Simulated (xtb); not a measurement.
xtb input (GFN1-xTB):

```bash
xtb mol.xyz --gfn 1 --sp --chrg 0 --uhf 0
```
mol.xyz:
```
3

Ge     0.00000000     0.00000000     0.00000000
O      0.00000000     0.00000000     1.62404751
O     -0.00000000    -0.00000000    -1.62404751
```

End of the output:

```
         :::::::::::::::::::::::::::::::::::::::::::::::::::::
         ::                     SUMMARY                     ::
         :::::::::::::::::::::::::::::::::::::::::::::::::::::
         :: total energy             -11.005756458381 Eh    ::
         :: gradient norm              0.039517572995 Eh/a0 ::
         :: HOMO-LUMO gap              6.852294727673 eV    ::
         ::.................................................::
         :: SCC energy               -11.041952253529 Eh    ::
         :: -> electrostatic           0.083980010846 Eh    ::
         :: repulsion energy           0.036700437447 Eh    ::
         :: dispersion energy         -0.000504642299 Eh    ::
         :: halogen bond corr.         0.000000000000 Eh    ::
         :: add. restraining           0.000000000000 Eh    ::
         :: total charge              -0.000000000000 e     ::
         :::::::::::::::::::::::::::::::::::::::::::::::::::::

           -------------------------------------------------
          |                Property Printout                |
           -------------------------------------------------

    * Orbital Energies and Occupations

         #    Occupation            Energy/Eh            Energy/eV
      -------------------------------------------------------------
         1        2.0000           -0.7864977             -21.4017
         2        2.0000           -0.7643591             -20.7993
         3        2.0000           -0.6591248             -17.9357
         4        2.0000           -0.5630522             -15.3214
         5        2.0000           -0.5630522             -15.3214
         6        2.0000           -0.5590631             -15.2129
         7        2.0000           -0.5517313             -15.0134
         8        2.0000           -0.5517313             -15.0134 (HOMO)
         9                         -0.2999141              -8.1611 (LUMO)
        10                         -0.2940123              -8.0005
        11                         -0.2940123              -8.0005
        12                         -0.2749690              -7.4823
        13                         -0.2749690              -7.4823
        14                         -0.1878606              -5.1119
        15                         -0.1878606              -5.1119
        16                         -0.0727085              -1.9785
        17                          0.4595831              12.5059
Note: The following floating-point exceptions are signalling: IEEE_DENORMAL
normal termination of xtb
      -------------------------------------------------------------
                  HL-Gap            0.2518172 Eh            6.8523 eV
             Fermi-level           -0.4258227 Eh          -11.5872 eV

  Mulliken/CM5 charges         n(s)   n(p)   n(d)
     1Ge    0.80379  0.88739   1.214  1.300  0.682
     2O    -0.40190 -0.44370   1.747  4.655  0.000
     3O    -0.40190 -0.44370   1.747  4.655  0.000

Wiberg/Mayer (AO) data.
largest (>0.10) Wiberg bond orders for each atom

 ---------------------------------------------------------------------------
     #   Z sym  total        # sym  WBO       # sym  WBO       # sym  WBO
 ---------------------------------------------------------------------------
     1  32 Ge   4.150 --     3 O    2.075     2 O    2.075
     2   8 O    2.284 --     1 Ge   2.075     3 O    0.209
     3   8 O    2.284 --     1 Ge   2.075     2 O    0.209
 ---------------------------------------------------------------------------

Topologies differ in total number of bonds
Writing topology from bond orders to xtbtopo.mol

 dipole moment from electron density (au)
     X       Y       Z
  -0.0000  -0.0000  -0.0000  total (Debye):    0.000

           -------------------------------------------------
          | TOTAL ENERGY              -11.005756458381 Eh   |
          | GRADIENT NORM               0.039517572995 Eh/α |
          | HOMO-LUMO GAP               6.852294727673 eV   |
           -------------------------------------------------

------------------------------------------------------------------------
------------------------------------------------------------------------
 total:
 SCF:
```
